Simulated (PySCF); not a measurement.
The PySCF input:
```python
from pyscf import gto, scf
import numpy

mol = gto.M(
    atom='''
O    -1.393215    0.525512    0.028660
Se    0.013919   -0.278543   -0.023334
O     1.334057    0.658294    0.070509
''',
    basis='aug-cc-pvdz',
    charge=0,
    spin=2,
    verbose=4,
)
print('smallest overlap eigenvalue', numpy.linalg.eigvalsh(mol.intor('int1e_ovlp'))[0])

mf = scf.UHF(mol)
mf = mf.density_fit(auxbasis='def2-universal-jkfit')
mf.kernel()
mf.analyze()
```

What total energy does DF-HF/aug-cc-pVDZ in PySCF give?

-2549.3912 Eh

Predict the number of basis functions from DF-HF/aug-cc-pVDZ.

82

Estimate the dipole moment that DF-HF/aug-cc-pVDZ returns for this input.

2.09 D

These values belong to triplet SeO2, which the input sets with spin=2; the molecule's ground state is a singlet. The SCF solution isn't shown to be the lowest triplet either.
